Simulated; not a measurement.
Values are calculated unless marked as measured or tabulated.
The bohrium ion Bh2+ inside a hard spherical wall (all orbitals vanish at R), configuration held at [Rn] 5f14 6d4 7s1 and not refilled when levels cross. Level of theory: scalar-relativistic Kohn-Sham, r2SCAN, spin-polarised, spherical densities, finite nucleus; open shells are filled with parallel spins first (spin-orbit coupling, left out, can overturn this in heavy ions); meta-GGA in the generalised Kohn-Sham scheme; Fermi nuclear charge, rms radius 5.97 fm (estimated from 0.836 A^(1/3) + 0.57 fm) (a radial shooting solver on a logarithmic mesh with Libxc functionals). Eigenvalues in eV for spin up, with the zero of energy where the potential of the charges vanishes at infinity; a dash marks a level that is unbound or too diffuse for the functional's potential to be trusted. A positive occupied level is held by the wall or, in an anion where self-interaction has pushed it up, behind a barrier. The pressure on the wall is -dE/dV.

R (bohr)  E (hartree)  kinetic (hartree)    e(6p)    e(5f)    e(7s)    e(6d)  e(7p, empty)  e(7d, empty)  pressure (GPa)
free      -41484.1926          52914.586  -64.463  -55.719  -24.358  -23.187       -13.805             -               0
15        -41484.1926          52914.586  -64.463  -55.719  -24.358  -23.187       -13.805             -        < 0.0001
12        -41484.1926          52914.586  -64.463  -55.719  -24.358  -23.187       -13.805             -        < 0.0001
10        -41484.1926          52914.586  -64.463  -55.718  -24.358  -23.187       -13.804        -5.803        < 0.0001
8         -41484.1926          52914.587  -64.460  -55.716  -24.356  -23.185       -13.770        -5.012         0.00366
6         -41484.1890          52914.631  -64.350  -55.596  -24.240  -23.086       -13.180        -1.510           0.488
5         -41484.1648          52914.856  -63.877  -55.072  -23.638  -22.639       -11.377         4.047            5.20
4         -41483.9959          52916.003  -62.040  -52.956  -20.489  -20.636        -4.536        18.488            55.5
3.5       -41483.6734          52917.833  -59.838  -50.345  -15.561  -17.819         4.554        34.082             194
2         -41469.4325          52982.571  -17.877   -8.864   107.37   44.389        174.41        252.00           23000
1.5       -41419.3124          53179.628   89.791   66.069   378.33   189.76        498.92        618.01          220000

Timing: 11 timed runs behind this took 0.29 to 0.33 s of wall time each (median 0.32 s), on one thread (processor not recorded).
